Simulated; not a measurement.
Reactions of CH₄BClFN, SMILES `NB(Cl)CF`.

Calculated with an electronic-structure code (gas phase, PBE0-D4/def2-TZVP geometries, no zero-point term in ΔE). CBS: MP2 limit from def2 TZ/QZ plus the TZ coupled-cluster correction, frozen cores. This one scheme is used for every species. DFT in def2-TZVPP. B3LYP here is the variant with VWN-RPA as its local correlation; programs differ in this. Triplets are unrestricted, without spin–orbit coupling. For Ge outer-core shells are correlated without core-valence functions, which leaves a few kJ/mol of doubt a bond. Scalar relativity is left out up to krypton. One conformer a species, not always the lowest.

```
                                            reaction  PBE-D4 (kcal/mol)  B2PLYP (kcal/mol)  B3LYP-D4 (kcal/mol)  r2SCAN-D4 (kcal/mol)  CCSD(T)/CBS(def2) (kcal/mol)
          `NB(Cl)CF` + GeH₄ → `N[B]([GeH3])CF` + HCl               20.0               22.0                 21.2                  21.9                          20.0
                 `NB(Cl)CF` + H₂O → `NB(Cl)CO` + H–F               -2.2               -1.9                 -1.6                  -1.7                          -3.0
                 `NB(Cl)CF` + H₂O → `OB(Cl)CF` + NH₃               -0.7               -1.3                 -0.9                  -1.5                          -0.2
     `NB(Cl)CF` + `O[SiH3]` → `FCB(Cl)O[SiH3]` + NH₃               -3.3               -4.0                 -4.6                  -4.3                          -4.6
          `NB(Cl)CF` → `[CH2]` (triplet) + `NB(F)Cl`               62.0               55.8                 57.6                  52.9                          58.1
               `NB(Cl)CF` + `COC` → `COCCF` + `NBCl`                2.7                2.0                  2.5                   2.5                           1.9
                     `NB(Cl)CF` + H₂ → `FCBCl` + NH₃               25.4               24.4                 25.3                  25.9                          24.7
                      `NB(Cl)CF` + H₂ → `NBCF` + HCl               12.8               11.1                 11.8                  13.4                          11.8
`NB(Cl)CF` + `[OH][GeH3]` → `NB(Cl)[O][GeH3]` + `CF`              -27.3              -30.1                -30.2                 -29.4                         -29.8
                 `NB(Cl)CF` + CH₄ → `CB(Cl)CF` + NH₃               26.8               28.0                 28.0                  27.2                          26.7
```

Largest T1 diagnostic: 0.012, for `N[B]([GeH3])CF`.

Wall times of runs on species here (2 to 12 atoms): PBE-D4/def2-TZVPP single point (24 runs), 0.1 to 3.4 s each on 2 to 4 threads; PBE0-D4/def2-TZVPP single point (24 runs), 0.05 to 4.1 s each on 2 to 4 threads; B3LYP-D4/def2-TZVPP single point (24 runs), 0.1 to 6.5 s each on 2 to 4 threads; PBE0-D4/def2-TZVP relaxation (24 runs), 0.15 to 75 s each on 2 to 4 threads, plus one NVIDIA H100 GPU for one of the runs; CCSD(T)/def2-TZVPP single point (24 runs), 0.1 s to 7.4 min each on 2 to 4 threads, plus one NVIDIA H100 GPU for one of the runs; PBE0-D4/def2-TZVP vibrational analysis (21 runs), 0.15 s to 2.9 min each on 2 to 4 threads. They ran on various AMD EPYC, Arm Neoverse and Intel Xeon processors (where recorded). Some hosts and some GPUs were shared, so the times are rough. The program was a development build.
